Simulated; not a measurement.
Values are calculated unless marked as measured or tabulated.
Be, configuration [He] 2s2. Code: a radial shooting solver on a logarithmic mesh with Libxc functionals. Model: non-relativistic Kohn-Sham, PBE, spin-polarised, spherical densities, point nucleus.

Radial electron density D(r) = 4 pi r^2 rho(r):

```
   r/bohr * D(r) (the largest magnitude, 3.96, reaches the edge; | marks zero)
  0.01897 | *
  0.02105 | *
  0.02335 |  *
  0.02612 |  *
  0.02899 |   *
  0.03216 |    *
  0.03569 |     *
   0.0396 |      *
  0.04394 |       *
  0.04875 |         *
   0.0541 |           *
  0.06003 |             *
  0.06661 |               *
  0.07391 |                  *
  0.08201 |                     *
  0.09172 |                        *
   0.1018 |                            *
   0.1129 |                               *
   0.1253 |                                   *
    0.139 |                                       *
   0.1543 |                                           *
   0.1712 |                                              *
     0.19 |                                                 *
   0.2108 |                                                    *
   0.2339 |                                                     *
   0.2595 |                                                      *
   0.2879 |                                                      *
   0.3195 |                                                    *
   0.3574 |                                                 *
   0.3965 |                                             *
     0.44 |                                        *
   0.4882 |                                   *
   0.5417 |                             *
   0.6011 |                       *
    0.667 |                  *
   0.7401 |             *
   0.8212 |          *
   0.9112 |        *
    1.011 |      *
    1.122 |      *
    1.245 |      *
    1.392 |        *
    1.545 |         *
    1.714 |          *
    1.902 |          *
    2.111 |          *
    2.342 |          *
    2.599 |         *
    2.884 |       *
      3.2 |      *
     3.55 |    *
    3.939 |   *
    4.371 | *
    4.889 |*
    5.425 |*
     6.02 *
    6.679 *
    7.411 *
    8.224 *
    9.125 *
```

D(r) has 2 maxima, at r = 0.264, 2.03 bohr, and minima at 1.10 bohr, inside which lie 2.06 electrons.

Timing: the calculation behind this took 0.06 s of wall time on one thread (processor not recorded).
